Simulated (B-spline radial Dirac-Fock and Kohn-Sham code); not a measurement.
Magnetic form factor of the 3d shell of Ra⁶⁵⁺

System: the Ra⁶⁵⁺ ion, 1s2 2s2 2p6 3s2 3p6 3d5.

Method: Dirac-Fock orbitals of the configuration average with a finite nucleus. Computed with an atomic code on a B-spline grid. ⟨j_K⟩ is the integral of the 3d radial density with the spherical Bessel function j_K(4πsr), s = sin θ/λ.

```
s (Å⁻¹)    ⟨j0⟩    ⟨j2⟩    ⟨j4⟩
      0  1.0000  0.0000  0.0000
   0.05  0.9996  0.0002  0.0000
    0.1  0.9984  0.0006  0.0000
   0.15  0.9964  0.0014  0.0000
    0.2  0.9936  0.0025  0.0000
   0.25  0.9901  0.0040  0.0000
    0.3  0.9857  0.0057  0.0000
   0.35  0.9806  0.0077  0.0000
    0.4  0.9747  0.0101  0.0000
   0.45  0.9681  0.0127  0.0001
    0.5  0.9608  0.0155  0.0001
    0.6  0.9441  0.0221  0.0002
    0.7  0.9246  0.0296  0.0004
    0.8  0.9027  0.0381  0.0006
    0.9  0.8785  0.0473  0.0010
      1  0.8522  0.0571  0.0015
    1.1  0.8240  0.0675  0.0021
    1.2  0.7943  0.0783  0.0029
    1.4  0.7308  0.1006  0.0051
    1.6  0.6637  0.1230  0.0081
```

Radial moments of the shell: ⟨r²⟩ = 0.02170, ⟨r⁴⟩ = 0.0007886, ⟨r⁶⟩ = 4.318e-05 in powers of bohr.
